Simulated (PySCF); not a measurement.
**Unknown compound**

An unknown has the formula C6H8O2Si. Its calculated NMR data are:

1H NMR (300 MHz, computed): δ 7.14 (s, 2H), 4.15 (m, 2H), 2.69 (m, 1H), 0.46 (t, 3H).

13C{1H} NMR (computed): δ 208.7 (C), 153.7 (CH), 50.9 (CH), -7.2 (CH3).

Theoretical values (PySCF 2.14.0 with density-fitted response routines): GIAO PBE0/pcSseg-1 shieldings, GFN2-xTB geometry. A single conformation, no solvent model, non-relativistic, equivalent nuclei averaged.

Shifts are taken against calculated references (same method and geometry level): 1H (31.72 ppm), 13C (186.93 ppm) vs TMS.

Question: Which candidate is it?
A. C[SiH2]C1C(=O)C=CC1=O
B. CC(=O)C1=C[SiH2]C=CO1
C. O=CCC1=C[SiH2]C=CO1

Answer: A. 

Rings plus π bonds: 4 (1 ring in the answer). 4 carbon signals for 6 carbons: some carbons are equivalent by symmetry or fast rotation. Carbon types of the structure: 2 × C, 3 × CH, 1 × CH3, leaving 2 H on heteroatoms. δC 208.7: ketone carbonyl carbon; the double bond to the heteroatom, with no lone-pair donor beside it, deshields it most. δC 153.7: β carbon of a C=C–C=O unit; conjugation with the carbonyl draws π density from the β position. δC -7.2: methyl carbon bonded to Si; an electropositive neighbour leaves it electron-rich and shielded. δH 2.69: hydrogen on an sp3 CH bonded to Si, α to a carbonyl; α to C=O. δH 0.46: hydrogen on a methyl carbon bonded to Si; an electropositive neighbour shields it, as in TMS itself.

The others: CC(=O)C1=C[SiH2]C=CO1 would give 6 carbon signals, not 4; O=CCC1=C[SiH2]C=CO1 would give 6 carbon signals, not 4.

Shifts are as computed. Against solution values, carbons near 30 ppm lie about +3 ppm off and those near 130 ppm about +5 ppm. Of 1211 compounds with measured shifts, 218 miss one by over three times the rms of a fit or turn the order of signals round; such compounds aren't used in these exercises. No couplings were computed; multiplicities are counted from neighbouring protons, with m where these are inequivalent, close in shift, in a saturated or five-membered ring or joined by F or P, and br s for small geminal =CH2 splittings.

Time and hardware: 3 timed runs behind this (PBE0/pcSseg-1 NMR shielding; inputs of 17 atoms) took 27 to 45 s of wall time each, on one thread of AMD EPYC 7B13 or Intel Xeon 6975P-C. The hosts were shared with other jobs.
